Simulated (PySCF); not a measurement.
BH2F, SMILES BF. Atoms are numbered in the order given.

```xyz
4

B      0.0000     0.0000     0.6712
H      0.0000    -1.0593     1.2294
H      0.0000     1.0593     1.2294
F      0.0000     0.0000    -0.6461
```
Charge 0, spin multiplicity 1.

Geometry: PBE0-D3(BJ)/def2-TZVPD.

Computed with B3LYP/pcJ-1 (PySCF).

Isotropic couplings with Fermi-contact, spin-dipole and both spin-orbit terms, one fixed conformer, no vibrational averaging. Isotopes: 11B, 19F, 1H.

Problem. Estimate the spin–spin coupling constants. (An estimate is asked for; the answer gives what the named calculation found.)

Solution. 
```
pair   bonds apart  J (Hz)
-----  -----------  ------
B1–H2            1   163.4
B1–H3            1   163.4
B1–F4            1  -200.8
H2–H3            2    30.1
H2–F4            2    51.7
H3–F4            2    51.7
```
